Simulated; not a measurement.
`C[N](C)[In]([Cl])[N](C)C` + NH₃ → `C[N](C)[In]([NH2])[Cl]` + `CNC`  (ligand exchange at the In–N bond)

Calculated with an electronic-structure code (gas phase, PBE0-D4/def2-TZVP geometries, no zero-point term in ΔE). CBS: MP2 limit from def2 TZ/QZ plus the TZ coupled-cluster correction, frozen cores. This one scheme is used for every species. DFT in def2-TZVPP. B3LYP here is the variant with VWN-RPA as its local correlation; programs differ in this. Elements past krypton have def2 core potentials. For In outer-core shells are correlated without core-valence functions, which leaves a few kJ/mol of doubt a bond. One conformer a species, not always the lowest.

```csv
level,ΔE (kcal/mol),difference from CCSD(T)/CBS
PBE-D4,-1.1,-1.0
PBE0-D4,-1.5,-1.4
B3LYP-D4,-1.0,-0.9
ωB97M-V,-1.7,-1.6
B2PLYP,-2.1,-2.0
PBE,-2.7,-2.6
PBE0,-3.0,-2.9
B3LYP,-3.6,-3.5
MP2/def2-TZVPP,0.2,0.3
SCS-MP2/def2-TZVPP,-0.8,-0.7
CCSD/def2-TZVPP,-1.3,-1.2
CCSD(T)/def2-TZVPP,-0.5,-0.4
SCS-MP2/def2-QZVPP,-0.6,-0.5
HF/CBS(def2),-5.1,-5.0
MP2/CBS(def2),0.6,0.7
CCSD/CBS(def2),-0.9,-0.8
CCSD(T)/CBS,-0.1,0
```

Largest T1 diagnostic among the species: 0.014.

In def2-TZVPP, CCSD(T) changes the Hartree–Fock value by +4.6 kcal/mol (the triples alone add +0.8 kcal/mol) and MP2 changes it by +5.4 kcal/mol. The D4 term adds +2.6 kcal/mol with B3LYP and +1.5 kcal/mol with PBE0; it sums over pairs of atoms, weighted by their polarisabilities, and B3LYP, whose exchange is more repulsive, gets the larger term.

CCSD(T)/CBS has its own doubt, a few kJ/mol and more with outer-core shells, so smaller differences from it don't rank the levels.

Wall-clock times of runs on species here (4 to 20 atoms): PBE0-D4/def2-TZVPP single point (4 runs), 0.46 to 4.7 s each on 2 to 4 threads, plus one NVIDIA H100 GPU for 2 of the runs; PBE0-D4/def2-TZVP vibrational analysis (2 runs), 7.5 to 67 s each on 2 threads. The processor was AMD EPYC 7R13 (where recorded). Some hosts and some GPUs were shared with other jobs. The program was a development build.
